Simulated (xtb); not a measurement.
C$_{2}$H$_{6}$Cd, charge +2, triplet, at a GFN2-xTB geometry of the parent state, triplet dimethylcadmium (such geometries of metal compounds can be far from the true shape) (a state made from the parent by changing its charge; the spin is typed, not shown lowest). The run ends with fractional occupations over close-lying levels (1.78, 1.74 and 1.49 electrons in three of them), so its energy and charges are those of a smeared state, not of a single triplet configuration.

Here is a job for xtb.
```
$ xtb mol.xyz --gfn 2 --chrg 2 --uhf 2 --json

# file mol.xyz
9

Cd    -0.36325302     0.07893351    -0.41629518
C      2.28467637     0.01929830    -0.08211532
H      2.50835171    -0.91916368     0.40214515
H      2.51068612     0.88762008     0.51971244
H      2.64433135     0.08518212    -1.10102879
C     -0.42640814    -0.42125665     2.20737359
H     -0.76316033    -1.44964137     2.22979478
H     -1.16650401     0.29149125     2.54836522
H      0.55283081    -0.27254651     2.63163046
```

Question: What does this run give for the total energy, partial charges in atom order?

Answer: 
| Property | Result |
|---|---|
| total energy | -6.5963 Eh |
| partial charges in atom order | Cd1 0.59, C2 -0.08, H3 0.25, H4 0.26, H5 0.27, C6 -0.08, H7 0.27, H8 0.27, H9 0.25 |
